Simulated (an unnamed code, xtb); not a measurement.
## C5H6BN: which of two isomers lies lower

Structure a is `Bc1cccnc1`, a singlet and structure b is `Bc1ccncc1`, a singlet. Both are isolated molecules in the gas phase, relaxed with r2SCAN-D4/def2-SVP; the shapes shown needn't be the lowest conformers.

a (Å):

```yaml
atoms:
  - { symbol: C, position_ang: [-0.4009, 0.0719, 1.3625] }
  - { symbol: C, position_ang: [-0.1982, 1.3936, 0.9058] }
  - { symbol: C, position_ang: [0.8048, 1.6580, -0.0228] }
  - { symbol: C, position_ang: [1.5855, 0.5861, -0.4746] }
  - { symbol: C, position_ang: [0.4606, -0.9129, 0.8220] }
  - { symbol: B, position_ang: [-1.4909, -0.2932, 2.3883] }
  - { symbol: N, position_ang: [1.4260, -0.6786, -0.0673] }
  - { symbol: H, position_ang: [-1.6261, -1.4388, 2.7475] }
  - { symbol: H, position_ang: [-2.2135, 0.5665, 2.8362] }
  - { symbol: H, position_ang: [-0.8330, 2.2008, 1.2865] }
  - { symbol: H, position_ang: [0.9881, 2.6692, -0.3970] }
  - { symbol: H, position_ang: [2.3848, 0.7607, -1.2076] }
  - { symbol: H, position_ang: [0.3446, -1.9571, 1.1442] }
```

b (Å):

```xyz
13

C    -0.3231    0.1158    1.3318
C    -0.6555    1.2631    0.5802
C     0.2435    1.7524   -0.3708
C     1.7605    0.0978    0.0842
C     0.9319   -0.4682    1.0563
B    -1.2819   -0.4698    2.3991
N     1.4295    1.1862   -0.6192
H    -2.3485    0.0577    2.6081
H    -0.9634   -1.4543    3.0228
H    -1.6134    1.7680    0.7414
H    -0.0021    2.6439   -0.9625
H     2.7393   -0.3459   -0.1403
H     1.2550   -1.3607    1.6017
```

Q: Estimate E(b) − E(a) at the level CCSD(T)/def2-SVP + ΔMP2/def2-TZVPP.

A: Calculated at CCSD(T)/def2-SVP + ΔMP2/def2-TZVPP: E(b) − E(a) = +2.1 kcal/mol, so structure a lies lower.

How the difference moves with the method:

```tsv
level	geometry	E(b) − E(a) (kcal/mol)	departure from the last row (kcal/mol)	job, with rough time for the two
GFN2-xTB	GFN2-xTB	+1.2	−0.9	optimisation
HF/STO-3G	GFN2-xTB	+1.4	−0.7	single point, 0.38 s
r2SCAN-D4/def2-SVP//GFN2-xTB	GFN2-xTB	+2.3	+0.2	single point, 2.9 s
r2SCAN-D4/def2-SVP	r2SCAN-D4/def2-SVP	+2.3	+0.2	optimisation, 15 s
HF/def2-SVP	r2SCAN-D4/def2-SVP	+3.4	+1.3	part of the CCSD(T) run
MP2/def2-SVP	r2SCAN-D4/def2-SVP	+1.5	−0.6	part of the CCSD(T) run
CCSD(T)/def2-SVP	r2SCAN-D4/def2-SVP	+2.1	0.0	single point
CCSD(T)/def2-SVP + ΔMP2/def2-TZVPP	r2SCAN-D4/def2-SVP	+2.1		single point, 36 s
```

As drawn, both hold the same kinds of bond in the same numbers.

The levels shown agree on the order. The largest departure from CCSD(T)/def2-SVP + ΔMP2/def2-TZVPP is that of HF/def2-SVP, 1.3 kcal/mol. The last row adds to CCSD(T) the change of the MP2 difference between the two basis sets, here 0.0 kcal/mol.

With thermal terms from frequencies at re-optimised GFN2-xTB minima (ideal gas, soft modes damped towards free rotors, one conformer each, 298.15 K, 1 atm): on the last row, ΔE + ΔZPE = +2.1, ΔH = +2.1, ΔG = +2.4 kcal/mol.

The correlated steps freeze 7 core orbitals. Programs: unnamed code, xtb 6.7.1; the last row on 2 threads of Intel(R) Xeon(R) 6975P-C (Granite Rapids) on a shared host.
